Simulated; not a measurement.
Consider the cleavage of the B–Al bond: `[CH3][Al]([Cl])[BH]O` + `OCS` → `OBSCO` + `[CH3][AlH][Cl]`.

Computed with an electronic-structure code on PBE0-D4/def2-TZVP structures; ΔE is electronic, products minus reactants. CCSD(T)/CBS adds triple-zeta CCSD(T) − MP2 to the extrapolated MP2 energy (def2 sets, frozen cores). Functionals use def2-TZVPP. B3LYP here is the variant with VWN-RPA as its local correlation; programs differ in this. Each species was taken in one conformer, which may not be the lowest.

```csv
level,ΔE (kJ/mol),difference from CCSD(T)/CBS
PBE-D4,-121.2,-0.2
r2SCAN-D4,-131.3,-10.3
PBE0-D4,-122.0,-1.0
B3LYP-D4,-123.0,-2.0
ωB97X-V,-121.2,-0.2
ωB97M-V,-124.4,-3.4
B2PLYP,-123.8,-2.8
PBE,-118.9,2.1
r2SCAN,-130.9,-9.9
PBE0,-120.2,0.8
B3LYP,-119.3,1.7
HF/def2-TZVPP,-120.4,0.6
MP2/def2-TZVPP,-130.8,-9.8
SCS-MP2/def2-TZVPP,-125.0,-4.0
CCSD/def2-TZVPP,-118.7,2.3
CCSD(T)/def2-TZVPP,-121.1,-0.1
HF/def2-QZVPP,-119.7,1.3
MP2/def2-QZVPP,-130.5,-9.5
SCS-MP2/def2-QZVPP,-124.8,-3.8
HF/CBS(def2),-119.6,1.4
MP2/CBS(def2),-130.7,-9.7
CCSD/CBS(def2),-118.6,2.4
CCSD(T)/CBS,-121.0,0
```

Largest T1 diagnostic among the species: 0.013.

The D4 term adds −3.7 kJ/mol with B3LYP and −1.8 kJ/mol with PBE0; it sums over pairs of atoms, weighted by their polarisabilities, and B3LYP, whose exchange is more repulsive, gets the larger term.

CCSD(T)/CBS has its own doubt, a few kJ/mol and more with outer-core shells, so smaller differences from it don't rank the levels.

Wall times of runs on species here (7 to 10 atoms): PBE-D4/def2-TZVPP single point (4 runs), 1.1 to 2.2 s each; r2SCAN-D4/def2-TZVPP single point (4 runs), 1.9 to 4.4 s each; MP2/def2-QZVPP single point (4 runs), 7.5 to 17 s each; CCSD(T)/def2-TZVPP single point (4 runs), 12 to 96 s each. They ran on 2 to 4 threads of various Arm Neoverse and Intel Xeon processors (where recorded). Some hosts were shared with other jobs. The program was a development build.
